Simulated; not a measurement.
All-electron atom: Mo I in [Kr] 4d5 5s1. Method: scalar-relativistic Kohn-Sham, PBE, spin-unpolarised, spherical densities, finite nucleus; Fermi nuclear charge, rms radius 4.4091 fm; computed with a radial shooting solver on a logarithmic mesh with Libxc functionals.

Normalised radial functions P(r) = r R(r), r in bohr:

```
   r/bohr * 3d (the largest magnitude, 1.56, reaches the edge; | marks zero)
 0.001602 *
  0.00185 *
 0.002137 *
 0.002468 *
 0.002873 *
 0.003318 *
 0.003832 *
 0.004461 *
 0.005152 *
  0.00595 *
 0.006871 *
 0.007999 *
 0.009238 *
  0.01067 *
  0.01242 *
  0.01434 *
  0.01657 *
  0.01913 *
  0.02227 |*
  0.02572 |*
  0.02971 |*
  0.03458 | *
  0.03994 | *
  0.04613 |  *
  0.05327 |    *
  0.06201 |     *
  0.07162 |        *
  0.08271 |           *
  0.09629 |               *
   0.1112 |                   *
   0.1284 |                        *
   0.1483 |                              *
   0.1727 |                                     *
   0.1994 |                                           *
   0.2303 |                                                *
   0.2681 |                                                    *
   0.3096 |                                                      *
   0.3576 |                                                     *
    0.413 |                                                  *
   0.4808 |                                             *
   0.5552 |                                     *
   0.6412 |                             *
   0.7465 |                     *
   0.8621 |              *
   0.9956 |        *
     1.15 |    *
    1.339 |  *
    1.546 |*
    1.785 *
    2.078 *
      2.4 *
    2.772 *
    3.201 *
    3.727 *
    4.304 *
    4.971 *
    5.787 *
    6.683 *
    7.718 *
    8.914 *
    10.38 *
    11.98 *
```

3d: eigenvalue -220.98 eV, 0 radial nodes, <r> = 0.415 bohr, 90 % of the charge inside 0.664 bohr.

Cost: the run behind this took 2.8 s on one thread (processor not recorded).
